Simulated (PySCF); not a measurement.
Several orderings of computed values.

Species are written as SMILES; each is one conformer at its optimised geometry, gas phase, non-relativistic unless stated; the electronic structure was computed with PySCF and density fitting.

Dipoles, sizes and rotational constants follow the conformer. The torsions of the flexible species, by atom-mapped SMILES:
- `[SiH3:1][SiH2:2][CH2:3][c:4]1[n:5][cH:6][cH:7][o:8]1`: Si1–Si2–C3–C4 46°, Si2–C3–C4–N5 -44°
- `[F:1][CH2:2][C:3]([F:4])([CH2:5][F:6])[SiH2:7][SiH3:8]`: F1–C2–C3–F4 -173°, C2–C3–C5–F6 -157°, C2–C3–Si7–Si8 -154°
- `[CH3:1][C:2]1=[CH:3][P@:4]1(=[O:5])[CH:6]1[CH2:7][CH2:8]1`: C3–P4–C6–C7 119°
- `[CH2:1]=[CH:2][C:3](=[CH2:4])[CH2:5][CH:6]([F:7])[F:8]`: C1–C2–C3–C4 179°, C2–C3–C5–C6 -78°, C3–C5–C6–F7 -71°
- `[CH3:1][C:2](=[O:3])[c:4]1[n:5][n:6][cH:7][o:8]1`: C1–C2–C4–N5 0°
- `[CH2:1]=[CH:2][C@H:3]1[CH2:4][O:5][CH:6]=[C:7]1[F:8]`: C1–C2–C3–C4 129°
- `[H]/[N:8]=[CH:7]\[CH2:6][Si@@H:4]([CH2:3][C:2]#[N:1])[Cl:5]`: C2–C3–Si4–Cl5 -172°, C3–Si4–C6–C7 -54°, Si4–C6–C7–N8 95°
- `[CH:1]#[C:2]/[C:3]([CH3:4])=[C:5](/[F:6])[O:7][CH3:8]`: C3–C5–O7–C8 180°
- `[CH2:1]=[CH:2][C:3]1=[C:4]([CH3:5])[P:6]1[CH2:7][OH:8]`: C1–C2–C3–C4 -178°, C4–P6–C7–O8 -103°, H–O8–C7–P6 55°
- `[CH:1]#[C:2]/[C:3]([CH3:4])=[C:5](\[F:6])[O:7][CH3:8]`: C3–C5–O7–C8 180°

Task: Rank by lowest triplet excitation (Tamm–Dancoff), lowest first (TDA CAM-B3LYP/def2-SVPD at GFN2-xTB geometries).
A. `O=P1(C=CCC=C1)C`
B. `CC1=C[PH](=O)C=C1C`
C. `C1(C)=C[P@]1(=O)C1CC1`
D. `C=C(CC(F)F)C=C`
E. `CC(=O)c1nnco1`
F. `FCC(F)(CF)[SiH2][SiH3]`
G. `[SiH3][SiH2]CC1=NC=CO1`

Result: B (2.68 eV), D (3.26 eV), E (3.40 eV), G (4.17 eV), A (4.30 eV), C (4.69 eV), F (6.37 eV).

Task: Give the two extremes of that set in kJ/mol.

Result: `CC1=C[PH](=O)C=C1C`: 259 kJ/mol; `FCC(F)(CF)[SiH2][SiH3]`: 615 kJ/mol.

Task: Rank by HOMO energy, highest first (CAM-B3LYP/def2-SVPD at GFN2-xTB geometries).
A. `C=C[C@H]1COC=C1F`
B. `CP1(=O)C=CCC=C1`
C. `[C@@]1(NCC1)(C)C#C`
D. `C=CC(=C)CC(F)F`
E. `C#C/C(C)=C(/F)OC`
F. `CC(=O)c1nnco1`
G. `[H]/N=C\C[Si@H](Cl)CC#N`

Result: E (-7.44 eV), A (-7.66 eV), C (-8.06 eV), D (-8.39 eV), B (-8.97 eV), G (-9.10 eV), F (-9.71 eV).

Task: Rank by dipole moment, highest first (CAM-B3LYP/def2-SVPD at GFN2-xTB geometries).
A. `CC1=C[P@]1(=O)C1CC1`
B. `C#C/C(C)=C(/F)OC`
C. `C1=CP(C=CC1)(=O)C`
D. `CC(=O)C1=NN=CO1`

Result: C (5.50 D), A (4.35 D), B (1.62 D), D (0.66 D).

Task: Rank by electronic spatial extent ⟨r²⟩ about the centre of nuclear charge, highest first (CAM-B3LYP/def2-SVPD at GFN2-xTB geometries).
A. `CC1=C[PH](=O)C=C1C`
B. `FCC(F)(CF)[SiH2][SiH3]`
C. `C=C[C@H]1COC=C1F`
D. `C=CC1=C(C)P1CO`
E. `C#C[C@]1(C)CCN1`
F. `C=CC(=C)CC(F)F`
G. `C#C/C(C)=C(\F)OC`

Result: B (1537 bohr²), D (1359 bohr²), A (1204 bohr²), G (1097 bohr²), F (1072 bohr²), C (946 bohr²), E (727 bohr²).

Task: Rank by static isotropic polarisability, lowest first (CAM-B3LYP/def2-SVPD at GFN2-xTB geometries).
A. `C=CC1=C(C)P1CO`
B. `C=C[C@H]1COC=C1F`
C. `CP1(=O)C=CCC=C1`
D. `[H]/N=C\C[Si@H](Cl)CC#N`
E. `CC(=O)c1nnco1`
F. `[SiH3][SiH2]CC1=NC=CO1`

Result: E (64.1 au), B (72.6 au), C (90.3 au), D (93.3 au), A (105.6 au), F (109.4 au).

Task: By how much do the two ends of that ranking differ?

Result: By 45.3 au, between `[SiH3][SiH2]Cc1ncco1` and `CC(=O)c1nnco1`.

Task: Rank by smallest rotational constant, highest first (GFN2-xTB).
A. `[H]/N=C\C[Si@H](Cl)CC#N`
B. `C#C/C(C)=C(\F)OC`
C. `CP1(=O)C=CCC=C1`
D. `CC(=O)c1nnco1`
E. `C=CC(=C)CC(F)F`
F. `C#C[C@]1(C)CCN1`

Result: F (1.976 GHz), C (1.358 GHz), D (1.289 GHz), E (1.098 GHz), B (1.039 GHz), A (0.777 GHz).

Task: Give the two extremes of that set in cm⁻¹.

Result: `[H]/N=C\C[Si@H](Cl)CC#N`: 0.0259 cm⁻¹; `C#C[C@]1(C)CCN1`: 0.0659 cm⁻¹.

Cost: 13 timed runs behind this (TDDFT CAM-B3LYP/def2-SVPD; inputs of 12 to 17 atoms) took 35 s to 2.5 min of wall time each (median 64 s), on one thread of various AMD EPYC, Arm Neoverse and Intel Xeon processors (where recorded). Some hosts were shared with other jobs.
